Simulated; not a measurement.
Consider the ligand exchange at a Mg–C bond: `C[CH2][Mg][OH]` + NH₃ → `[NH2][Mg][OH]` + `CC`.

Calculated with an electronic-structure code (gas phase, PBE0-D4/def2-TZVP geometries, no zero-point term in ΔE). CBS: MP2 limit from def2 TZ/QZ plus the TZ coupled-cluster correction, frozen cores. This one scheme is used for every species. DFT in def2-TZVPP. For Mg outer-core shells are correlated without core-valence functions, which leaves a few kJ/mol of doubt a bond. Each species was taken in one conformer, which may not be the lowest.

| level | ΔE (kJ/mol) |
| --- | --- |
| revPBE-D4 | -78.8 |
| B97M-V | -84.3 |
| revPBE | -80.0 |
| CAM-B3LYP | -91.0 |
| RPA@PBE/def2-TZVPP | -81.1 |
| CCSD/def2-SVP | -94.3 |
| CCSD(T)/def2-SVP | -92.7 |
| MP2/def2-QZVPP | -87.6 |

Task: What does CCSD(T)/CBS give? (Estimate.)

Result: Computed: -83.4 kJ/mol. The listed levels differ from it by 4.6, -0.9, 3.4, -7.6, 2.3, -10.9, -9.3, -4.2 kJ/mol.

Largest T1 diagnostic among the species: 0.010.

In def2-TZVPP, CCSD(T) changes the Hartree–Fock value by +13.3 kJ/mol (the triples alone add +2.5 kJ/mol) and MP2 changes it by +10.1 kJ/mol. At CCSD(T), def2-SVP lies −9.3 kJ/mol from the extrapolated value and def2-TZVPP −1.3 kJ/mol. Leaving LDA and LC-ωPBE aside and taking each functional with its dispersion term where it has one, the values, not all of them listed here, spread over 12.7 kJ/mol, from BHLYP-D4 to PBE-D4.

CCSD(T)/CBS has its own doubt, a few kJ/mol and more with outer-core shells, so smaller differences from it don't rank the levels.

Wall times of runs on species here (4 to 10 atoms): CCSD(T)/def2-SVP single point (4 runs), 0.5 to 3.6 s each on 2 to 4 threads; PBE-D4/def2-TZVPP single point (4 runs), 0.6 to 1.6 s each on 2 to 4 threads; PBE0-D4/def2-TZVP relaxation (4 runs), 2.4 to 28 s each on 2 to 4 threads; CCSD(T)/def2-QZVPP single point (2 runs), 10 s to 4.8 min each on 2 threads. They ran on AMD EPYC 7R13 or Arm Neoverse V1 (where recorded). Some hosts were shared, so the times are rough. The program was a development build.
